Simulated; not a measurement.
Li III, configuration 1s1.

All-electron calculation, non-relativistic Kohn-Sham, LDA (Slater exchange, VWN5 correlation), spin-polarised, spherical densities, point nucleus; open shells are filled with parallel spins first. Program: a radial shooting solver on a logarithmic mesh with Libxc functionals.

Energy parts (Ry):
part                     energy
total                  -8.80411
kinetic                 8.76022
electron-nucleus      -17.75767
Hartree                 1.84280
exchange-correlation   -1.64946

Orbitals (lengths in bohr, moments of r in powers of bohr; <r^-3> diverges for s and p1/2):
orbital  occ.  eigenvalue (Ry)  <r^-3>     <r>   <1/r>
1s up       1         -7.49650       -  0.5098   2.960
2s up       0         -1.36352       -   2.267  0.6530
2p up       0         -1.27034  0.7829   1.962  0.6495

The highest occupied level is 1s up at -102.00 eV. The electron density at the nucleus is 8.408 e/bohr^3. Virial ratio -V/T = 2.00501. The density falls to 0.001 e/bohr^3 at r = 1.54 bohr. The spin density at the nucleus is 8.408 e/bohr^3 (1s 8.408), a Fermi contact field of 441 T. Spin moment in Bohr magnetons: 1. Summed over all electrons, <r^2> = 0.3483 bohr^2, which gives a Langevin (diamagnetic) susceptibility term of -0.276 x 10^-6 cm^3/mol.

Run time: the run behind this took 0.05 s of wall time on one thread (processor not recorded).
